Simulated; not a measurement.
Polarisabilities and homonuclear dispersion coefficients (atomic units). Level of theory: scalar-relativistic Kohn-Sham, LB94 model potential, spin-polarised, spherical densities, finite nucleus; open shells are filled with parallel spins first (spin-orbit coupling, left out, can overturn this in heavy ions); Fermi nuclear charge, rms radius of each element as measured or else 0.836 A^(1/3) + 0.57 fm (a radial shooting solver on a logarithmic mesh with Libxc functionals). Response by self-consistent Sternheimer equations with the Hartree and adiabatic LDA kernel, the relativistic mass of each level held fixed and spin-orbit coupling left out. For heavy and open-shell atoms this level of theory can miss by tens of per cent. "Uncoupled" leaves out the induced potential. Quadrupole and octupole values are given only where no p, d or f shell is open.

| species | configuration | alpha1 (bohr^3) | alpha1, uncoupled | alpha2 (bohr^5) | alpha3 (bohr^7) | C6 | C8 | recommended alpha1 |
|---|---|---|---|---|---|---|---|---|
| Pr+ | [Xe] 4f3 6s1 | 73.32 | 108.4 | - | - | 656.7 | - | - |
| Rb2+ | [Ar] 3d10 4s2 4p5 | 6.614 | 10.42 | - | - | 32.86 | - | - |
| N | [He] 2s2 2p3 | 7.369 | 9.350 | - | - | 24.33 | - | 7.4 +/- 0.2 |
| Cr | [Ar] 3d5 4s1 | 50.72 | 75.24 | - | - | 366.6 | - | 83 +/- 12 |
| Pb | [Hg] 6p2 | 52.90 | 76.69 | - | - | 572.8 | - | 47 +/- 3 |
| Cl+ | [Ne] 3s2 3p4 | 8.818 | 13.94 | - | - | 41.89 | - | - |
| Es+ | [Rn] 5f11 7s1 | 37.51 | 63.57 | - | - | 314.0 | - | - |
| Lr2+ | [Rn] 5f14 7s1 | 19.83 | 32.24 | 318.7 | 1169 | 138.2 | 5011 | - |

Recommended values: Schwerdtfeger and Nagle, table of static dipole polarisabilities (2023 update), measured or computed.

Timing: 8 timed runs behind this needed 0.26 to 2.5 s of wall time each (median 1.3 s), on one thread (processor not recorded).
